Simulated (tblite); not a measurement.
Start geometry of `Oc1cc[c]cc1` [radical] from a force field or distance geometry (Å):
```
atom  x, y, z in Å
O1     2.1188   -0.7767   -0.2912
C2     0.8272   -0.3253   -0.1323
C3    -0.1923   -1.2373   -0.3411
C4    -1.5248   -0.8133   -0.1925
C5    -1.8035    0.4887    0.2039
C6    -0.7659    1.3902    0.4145
C7     0.5651    0.9856    0.2542
H8     2.7259   -0.0367   -0.0987
H9     0.0273   -2.2575   -0.6397
H10   -2.3443   -1.5175   -0.3496
H11   -0.9935    2.4084    0.7117
H12    1.3612    1.6907    0.4347
```

**Question.** What comes out of this run: GFN2-xTB geometry optimisation, gas phase in tblite?

**Answer.** 
```
atom  x, y, z in Å
O1     2.1043   -0.7656   -0.2894
C2     0.8247   -0.3241   -0.1219
C3    -0.2094   -1.2292   -0.3429
C4    -1.5286   -0.8212   -0.1840
C5    -1.7489    0.4727    0.1890
C6    -0.7721    1.3948    0.4176
C7     0.5491    0.9842    0.2575
H8     2.7230   -0.0491   -0.1036
H9     0.0303   -2.2391   -0.6369
H10   -2.3359   -1.5169   -0.3524
H11   -0.9932    2.4092    0.7125
H12    1.3580    1.6835    0.4284
```

The energy falls by 2.1 kcal/mol over 13 L-BFGS steps, the largest force on an atom goes from 2.10 to 0.006 eV/Å, and the atoms move by 0.021 Å rms after alignment. The bond that changes most is C5–C6 (ends: carbon bonded to 2 C; carbon bonded to 2 C and H), which shortens by 0.028 Å. Bonds longer at the end by more than 0.005 Å: 1 of 12; shorter: 9. Among the angles that change most is C4–C5–C6, from 120.1° to 124.9°. Rotational constants go from 5653, 2756, 1853 to 5659, 2814, 1880 MHz. The orientation of the end geometry is arbitrary; only internal coordinates are fixed.

Hardware: one thread of an Arm Neoverse V1, no GPU, on a shared host. Cost: under 0.1 s wall.

Its GFN2-xTB frequencies are all real (lowest 233 cm⁻¹).

One conformer stands for the species.

These are computed values.
